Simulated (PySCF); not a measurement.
Finite-field polarisability of Rh²⁺ (rhodium, charge +2)

[Kr] 4d7, high-spin 4F determinant. All numbers are calculated (PySCF 2.14, scalar relativity by spin-free X2C-1e, in x2c-TZVPPall with one added diffuse shell each of s, p, d, f type (9s7p7d3f1g, 95 functions)). Frozen: [Kr]. Energy changes in a uniform field (μhartree):

| axis | F (au) | HF | MP2 | CCSD | CCSD(T) |
| --- | --- | --- | --- | --- | --- |
| x | 0.0055 | -101.008 | -104.616 | -104.409 | -105.113 |
| x | 0.011 | -404.139 | -418.596 | -417.766 | -420.590 |
| y | 0.0055 | -101.008 | -104.616 | -104.409 | -105.113 |
| y | 0.011 | -404.139 | -418.596 | -417.766 | -420.590 |
| z | 0.0055 | -101.011 | -104.621 | -104.413 | -105.117 |
| z | 0.011 | -404.196 | -418.667 | -417.838 | -420.665 |

(1) Derive α along x at CCSD(T) from the two fields.

(2) And the mean polarisability at each level?

Results:

(1) With ΔE = −αF²/2 − γF⁴/24, α = −(16 ΔE(F) − ΔE(2F))/(6F²) = 6.949 bohr³.

(2) HF 6.678, MP2 6.916, CCSD 6.902, CCSD(T) 6.949 bohr³.
